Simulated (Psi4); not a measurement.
dichloromethane (CH2Cl2), singlet, geometry from GFN2-xTB, with bond 4-1 (C–H) at 2.0 times its length. The run is spin-restricted (closed-shell); a broken-symmetry solution, which can lie lower at such a stretch, was not tried.

Psi4 was given this input:
```
memory 2 GB

molecule mol {
0 1
C    -0.012779    0.005755    0.780914
Cl    0.025913    1.460084   -0.229918
Cl   -0.018729   -1.463320   -0.209102
H    -1.838590    0.042084    1.967193
H     0.880226   -0.003446    1.403808
}

set {
  basis 6-31g
  reference rks
}

energy('cam-b3lyp')
print_variables()
```

### Question
What does this run give for the number of basis functions, nuclear repulsion energy, total energy, dipole moment?

### Answer

```yaml
number_of_basis_functions: 39
nuclear_repulsion_energy: 131.0529 Eh
total_energy: -959.4481 Eh
dipole_moment: 1.42 D
```
